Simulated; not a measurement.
Starting geometry of a relaxation: YCl3 (intended: SMILES [Cl][Y]([Cl])[Cl]), every atom displaced at random, sigma 0.10 A.

```xyz
4

Y     -0.1200    -0.7587    -0.5474
Cl     1.9067     0.0480    -0.3185
Cl    -0.7637    -0.5756     1.8984
Cl    -1.0230     1.2863    -1.0325
```
Charge 0, spin multiplicity 1.

Level of theory: PBE0/def2-TZVP with def2 ECPs, restricted as run.

After 9 energy evaluations the energy has fallen by 125.0 kJ/mol and the intended bonds are there. The end point (D3h): minimum.

Final geometry:
Bonds (Å): Y1–Cl2 2.435, Y1–Cl3 2.435, Y1–Cl4 2.435; angles (°): Cl2–Y1–Cl3 120.0, Cl2–Y1–Cl4 120.0, Cl3–Y1–Cl4 120.0.

Bonds are judged by distance (1.2 times the sum of covalent radii, 1.32 for bridging hydrogen, 1.5 where pieces are held stiffly; atoms across a flat four-ring of two O, N, S or halogen bridges, and doubly bridged s-block atoms, are not joined).
